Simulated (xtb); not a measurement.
xtb input:

```bash
xtb mol.xyz --gfn 2 --sp --chrg 1 --uhf 1
```
mol.xyz:
```
2

Ti    -0.00000000    -0.00000000    -0.42998028
O      0.00000000     0.00000000     1.18244578
```

Q: What final total energy does it print?

A: -5.07453 Eh (GFN2-xTB).
